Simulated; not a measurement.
Initial-state core-level shifts of the americium ion Am+ when its valence configuration changes from [Rn] 5f7 7s1. Calculated with a radial shooting solver on a logarithmic mesh with Libxc functionals: Dirac Kohn-Sham, PBE, spin-unpolarised, spherical densities, point nucleus; open shells fill j = l - 1/2 first. Shifts are changes of the shell-averaged eigenvalues in eV (positive: less bound).

| valence | 2p | 3s | 5p | 6s |
|---|---|---|---|---|
| 5f6 7s2 | -5.826 | -6.124 | -5.995 | -4.574 |
| 5f5 6d1 7s2 | -11.022 | -11.727 | -11.258 | -7.837 |
| 5f7 6d1 | +1.128 | +1.100 | +1.122 | +1.244 |
| 5f6 7s1.5 7p0.5 | -6.341 | -6.637 | -6.510 | -5.095 |
| 5f6 7s1 7p1 | -6.846 | -7.141 | -7.015 | -5.606 |
| 5f8 | +4.439 | +4.649 | +4.642 | +3.744 |
| 5f7 7p1 | -1.026 | -1.017 | -1.025 | -1.069 |
| 5f6 6d1 7s1 | -4.299 | -4.628 | -4.492 | -3.012 |
| 5f4 7s1 7p3 | -24.049 | -25.163 | -24.108 | -18.181 |

Timing: 10 timed runs behind this took 0.18 to 0.2 s of wall time each (median 0.19 s), on one thread (processor not recorded).
